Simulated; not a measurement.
One geometry of cis-TiF2(malonaldehydate)2 (C6H6F2O4Ti), several levels of theory.

```yaml
crystal:
  periodic: [false, false, false]
  atoms:
    - {symbol: Ti, position_ang: [1.078290, 0.018304, 1.084624]}
    - {symbol: F, position_ang: [0.897325, -0.145535, 2.824405]}
    - {symbol: F, position_ang: [2.816155, 0.208400, 0.911095]}
    - {symbol: O, position_ang: [-1.028737, -0.123502, 0.871506]}
    - {symbol: C, position_ang: [-1.870356, 0.765012, 0.555756]}
    - {symbol: C, position_ang: [-1.583995, 2.138389, 0.363876]}
    - {symbol: C, position_ang: [-0.307881, 2.645098, 0.617977]}
    - {symbol: O, position_ang: [0.715738, 1.951327, 0.959685]}
    - {symbol: H, position_ang: [-2.930834, 0.431685, 0.441297]}
    - {symbol: H, position_ang: [-2.393820, 2.827381, 0.090560]}
    - {symbol: H, position_ang: [-0.136171, 3.742688, 0.544703]}
    - {symbol: O, position_ang: [0.988041, -1.922434, 0.754174]}
    - {symbol: C, position_ang: [0.663997, -2.638997, -0.259417]}
    - {symbol: C, position_ang: [0.409207, -2.158256, -1.545421]}
    - {symbol: C, position_ang: [0.579809, -0.786865, -1.853898]}
    - {symbol: O, position_ang: [0.875700, 0.120853, -1.025663]}
    - {symbol: H, position_ang: [0.608573, -3.734670, -0.069696]}
    - {symbol: H, position_ang: [0.152389, -2.865343, -2.344991]}
    - {symbol: H, position_ang: [0.466570, -0.473516, -2.920570]}
basis:
  gaussian: {orbitals: def2-TZVP, initial_orbitals: start.molden}
hamiltonian: {xc: pbe, dispersion: d4}
scf: {omitted_lower_state_checks: [starts]}
output: {orbitals: {seedname: orbitals}}
```

The file start.molden holds the orbitals of an earlier run on this structure, at another level or in another basis.

```sh
$ dft run in.yaml --threads 4 --pin off --events-out ev --progress --plain --max-ram 6963MiB
```

Output, abridged:

```
Functional definition: PBE
2673 factors; their error is unknown
mean field evaluation 1: about -43044.6064 eV, gradient 1.7e1 eV
mean field evaluation 2: about -43045.0632 eV, gradient 5.5e-1 eV
mean field evaluation 4: about -43045.0058 eV, gradient 6.9e-1 eV
mean field evaluation 8: about -43045.0064 eV, gradient 2.5e-5 eV
mean field -43045.00642228 eV, -1581.8748090656 hartree, gradient 2.5e-5 eV, S^2 0.000000; 0 other end points of the search recorded, 0 dependent functions left out
reference -43045.00649328 eV, -1581.8748116745 hartree; 57, 57 occupied and 396, 396 virtual orbitals, 2673 factors
Total energy: -43045.62320959 eV, -1581.8974755811 hartree
Checks for a lower state left out: starts
```

Hardware: 4 threads of Arm Neoverse V1 on a shared host. Wall time 12 s, peak host memory 1.2 GiB.

First input, but with `gaussian: {orbitals: 6-31G}`, `hamiltonian: {xc: hf}` (abridged; 2.6 s):

```
Functional definition: HF
mean field -42922.01246028 eV, -1577.3548643302 hartree, gradient 2.9e-5 eV, S^2 0.000000
Total energy: -42922.01246028 eV, -1577.3548643302 hartree
Checks for a lower state left out: starts
```

The first input with `hamiltonian: {xc: r2scan, dispersion: d4}`, `output: {forces: true, orbitals: {seedname: orbitals}}` (abridged; 27 s):

```
Functional definition: r2SCAN
mean field -43062.04577581 eV, -1582.5009937579 hartree, gradient 1.7e-5 eV, S^2 0.000000
Total energy: -43062.21930603 eV, -1582.5073708760 hartree
Atom 0 force    -0.618741    -0.010813    -0.622436 eV/Å
Atom 1 force    -0.026841    -0.029369     0.296725 eV/Å
Atom 2 force     0.296334     0.033999    -0.025600 eV/Å
Atom 3 force    -0.270072     0.417517    -0.096305 eV/Å
Atom 4 force     0.006810     0.031756     0.014857 eV/Å
Atom 5 force     0.106770    -0.013598     0.077230 eV/Å
Atom 6 force    -0.117293    -0.002956    -0.043426 eV/Å
Atom 7 force    -0.370008     0.198797    -0.101769 eV/Å
Atom 8 force     0.546162     0.154522     0.058288 eV/Å
Atom 9 force     0.424763    -0.357953     0.146144 eV/Å
Atom 10 force    -0.079240    -0.570948     0.050055 eV/Å
Atom 11 force    -0.097210    -0.206419    -0.366536 eV/Å
Atom 12 force    -0.038965    -0.000454    -0.119254 eV/Å
Atom 13 force     0.074561     0.017084     0.107854 eV/Å
Atom 14 force     0.017856    -0.032751     0.006869 eV/Å
Atom 15 force    -0.088483    -0.422854    -0.263179 eV/Å
Atom 16 force     0.039487     0.570477    -0.088044 eV/Å
Atom 17 force     0.137506     0.367755     0.419534 eV/Å
Atom 18 force     0.056601    -0.143791     0.548991 eV/Å
Dipole moment:    -0.822489    -0.013861    -0.827353 e Å
Checks for a lower state left out: starts
```

First input, but with `gaussian: {orbitals: def2-SVP, initial_orbitals: start.molden}`, `correlation: {method: mp2}` and without the key `hamiltonian` (abridged; 8.5 s):

```
Functional definition: HF
mean field -42911.84026555 eV, -1576.9810430689 hartree, gradient 3.1e-6 eV, S^2 0.000000
17 core orbitals not correlated: weight in the atoms' cores, before any rotation towards them, 1.000 or more for the frozen orbitals, at most 0.000 for the correlated occupied ones
second order -59.46511092 eV of doubles, -0.00000000 eV of singles
Total energy: -42971.30537647 eV, -1579.1663455882 hartree
Checks for a lower state left out: starts
```

The first input with `hamiltonian: {xc: {name: BLYP}, dispersion: d4}` (abridged; 13 s):

```
Functional definition: BLYP
mean field -43069.57835515 eV, -1582.7778109429 hartree, gradient 9.8e-6 eV, S^2 0.000000
Total energy: -43070.89383618 eV, -1582.8261539791 hartree
Checks for a lower state left out: starts
```

Geometry: PBE-D4/def2-SVP.

The 6-31G sets use Cartesian d functions. Correlated methods freeze 17 core orbitals; core or outer-core shells of Ti are correlated, in sets that lack core-valence functions.
